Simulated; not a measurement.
`FB[CH2][GeH3]` and `FBCF` differ in one atom or group.

PBE0-D4/def2-TZVP geometries, multiplicity 1. Each molecule was computed in one conformer, which needn't be the lowest.

Scalar relativity is left out up to krypton.

| property | `FB[CH2][GeH3]` |
| --- | --- |
| HOMO–LUMO gap (B3LYP/def2-TZVPP) / eV | 7.58 |
| LUMO energy (PBE0/def2-TZVPP) / eV | -0.69 |
| HOMO–LUMO gap (PBE/def2-TZVPP) / eV | 5.65 |
| zero-point energy (PBE0-D4/def2-TZVP) / kJ/mol | 172.9 |
| size of the dipole moment (ωB97M-V/def2-TZVPP) / D | 1.43 |
| HOMO–LUMO gap (ωB97M-V/def2-TZVPP) / eV | 12.18 |

Task: What does the change do to each property? (Estimate.)

Result: the program gave:
```csv
property,`FBCF`,shift
HOMO–LUMO gap (B3LYP/def2-TZVPP) / eV,7.63,0.05
LUMO energy (PBE0/def2-TZVPP) / eV,-0.85,-0.16
HOMO–LUMO gap (PBE/def2-TZVPP) / eV,5.42,-0.23
zero-point energy (PBE0-D4/def2-TZVP) / kJ/mol,117.8,-55.1
size of the dipole moment (ωB97M-V/def2-TZVPP) / D,2.18,0.75
HOMO–LUMO gap (ωB97M-V/def2-TZVPP) / eV,12.48,0.30
```

With PBE0 the HOMO falls by 0.23 eV and the LUMO falls by 0.16 eV, so the gap widens by about 0.07 eV. PBE moves the HOMO by 0.01 eV and ωB97M-V by -0.36 eV. The zero-point energy changes by -55.1 kJ/mol with -9 modes. Dipoles are sizes alone; their direction can turn.

B3LYP here is the variant with VWN-RPA as its local correlation; programs differ in this.

Positive LUMOs are unbound, so they and the gaps depend on the basis.

Wall-clock times of runs on species here (7 to 10 atoms): PBE0-D4/def2-TZVPP single point (2 runs), 1.8 to 3.7 s each; B97M-V/def2-TZVPP single point (2 runs), 7 to 8.5 s each; PBE0-D4/def2-TZVP relaxation (2 runs), 16 to 51 s each; PBE0-D4/def2-TZVP vibrational analysis (2 runs), 57 s to 2.4 min each. They ran on 2 to 4 threads of Arm Neoverse V1 or virtual AMD Turin. The hosts were shared with other jobs. The program was a development build.
